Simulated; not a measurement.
All-electron atom: the molybdenum ion Mo3+ in [Ar] 3d10 4s2 4p(1/2: 2, 3/2: 3) 4d(3/2: 4, 5/2: 0) (not the ground configuration). Calculated with a radial shooting solver on a logarithmic mesh with Libxc functionals: Dirac Kohn-Sham, PBE, spin-unpolarised, spherical densities, finite nucleus; Fermi nuclear charge, rms radius 4.4091 fm.

Unscreened Slater integrals over Kohn-Sham orbitals (cm^-1). Large and small components are both included. Empty in this configuration: 4d5/2.

integral,value
"F0(4d3/2,4d3/2)",125910
"F2(4d3/2,4d3/2)",63800
"F0(4d3/2,4p3/2)",140810
"F2(4d3/2,4p3/2)",69805
"G1(4d3/2,4p3/2)",87323
"G3(4d3/2,4p3/2)",53471
"F0(4d3/2,4p1/2)",141940
"G1(4d3/2,4p1/2)",86559
"F0(4d3/2,4s1/2)",145840
"G2(4d3/2,4s1/2)",62957
"F0(4d3/2,4d5/2)",125440
"F2(4d3/2,4d5/2)",63569
"G2(4d3/2,4d5/2)",63549
"G4(4d3/2,4d5/2)",41744
"F0(4p3/2,4p3/2)",162800
"F2(4p3/2,4p3/2)",85848
"F0(4p3/2,4p1/2)",164640
"G2(4p3/2,4p1/2)",86648
"F0(4p3/2,4s1/2)",170920
"G1(4p3/2,4s1/2)",115710
"F0(4p3/2,4d5/2)",140140
"F2(4p3/2,4d5/2)",69294
"G1(4p3/2,4d5/2)",86484
"G3(4p3/2,4d5/2)",52948
"F0(4p1/2,4p1/2)",166560
"F0(4p1/2,4s1/2)",173110
"G1(4p1/2,4s1/2)",118120
"F0(4p1/2,4d5/2)",141260
"G3(4p1/2,4d5/2)",52386
"F0(4s1/2,4s1/2)",180600
"F0(4s1/2,4d5/2)",145090
"G2(4s1/2,4d5/2)",62125
"F0(4d5/2,4d5/2)",124980
"F2(4d5/2,4d5/2)",63347
"F4(4d5/2,4d5/2)",41611

Run time: the calculation behind this took 0.14 s on one thread (processor not recorded).
